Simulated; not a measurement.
Values are calculated unless marked as measured or tabulated.
Cl11+, 6 electrons, occupied as [He] 2s2 2p2.

Level of theory: scalar-relativistic Kohn-Sham, r2SCAN, spin-polarised, spherical densities, finite nucleus; open shells are filled with parallel spins first; meta-GGA in the generalised Kohn-Sham scheme; Fermi nuclear charge, rms radius 3.3654 fm (a radial shooting solver on a logarithmic mesh with Libxc functionals).

Energy parts (eV):
part                      energy
total                 -10411.447
kinetic                10475.279
electron-nucleus      -22227.592
Hartree                 1816.097
exchange-correlation    -475.232

Orbitals (lengths in bohr, moments of r in powers of bohr; r(90%) holds 90 % of the orbital's charge):
orbital,occ.,eigenvalue (eV),r(90%)
1s up,1,-3217.957,0.162
1s down,1,-3209.100,0.161
2s up,1,-612.8549,0.613
2s down,1,-596.1954,0.621
2p up,2,-564.5901,0.568
2p down,0,-544.2971,0.579

The highest occupied level is 2p up at -564.59 eV. Summed over all electrons, <r^2> = 0.6992 bohr^2, which gives a Langevin (diamagnetic) susceptibility term of -0.554 x 10^-6 cm^3/mol. For comparison, the ionisation energy in NIST's Atomic Spectra Database is 591.6 eV (semi-empirical). In exact Kohn-Sham theory the highest level is minus the ionisation energy, but local and semilocal functionals leave it too shallow, through self-interaction and a potential that decays too fast; potentials with the right tail come closer.

The run behind this took 0.07 s (wall time) on one thread (processor not recorded).
